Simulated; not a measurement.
Results of a calculation; reference values are marked as such.
Task: Ionisation of Md+, [Rn] 5f13 7s1, to Md2+, [Rn] 5f13, under several functionals. Scalar-relativistic Kohn-Sham, spin-polarised, spherical densities, point nucleus; open shells are filled with parallel spins first (spin-orbit coupling, left out, can overturn this in heavy ions); a radial shooting solver on a logarithmic mesh with Libxc functionals. The NIST Atomic Spectra Database gives 12.4 eV (semi-empirical). Rank these functionals by the error of their Delta-SCF ionisation energy: OLYP; exchange-only LDA; B86b exchange with PBE correlation.

Result: From best to worst: exchange-only LDA 12.470 eV (+0.070); OLYP 12.684 eV (+0.284); B86b exchange with PBE correlation 13.010 eV (+0.610). Open shells are spherical and high-spin; term and fine-structure splittings are not resolved. Spin-orbit splitting is averaged out at the scalar-relativistic level.

Timing: 6 timed runs behind this needed 0.5 to 0.54 s of wall time each (median 0.52 s), on one thread (processor not recorded).
